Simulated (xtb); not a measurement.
C$_{3}$H$_{4}$N$_{2}$, triplet, at a GFN2-xTB geometry (a higher spin typed on purpose: for a closed-shell molecule this is an excited state). Base run: GFN0-xTB in xtb.

Input for xtb:
```
$ xtb mol.xyz --gfn 0 --uhf 2 --json

# file mol.xyz
9

C     -0.82603617    -0.82557958    -0.06183474
C     -0.91192132     0.54728596    -0.41268759
N      0.25758407     1.15266958     0.03912072
C      1.13878945     0.01109539     0.25858083
N      0.35478060    -1.12916931     0.39714018
H     -1.62284651    -1.54492843    -0.11309383
H     -1.72599713     1.10848503    -0.82551311
H      0.62500539     1.95091139    -0.46446289
H      2.03229382    -0.07578047    -0.35510750
```

Each row names what was changed in the base input (with any setting that the change needs).

```tsv
change	ΔE vs base (kJ/mol)
base	0.00
acc = 30	0.00
acc = 0.1	0.00
```
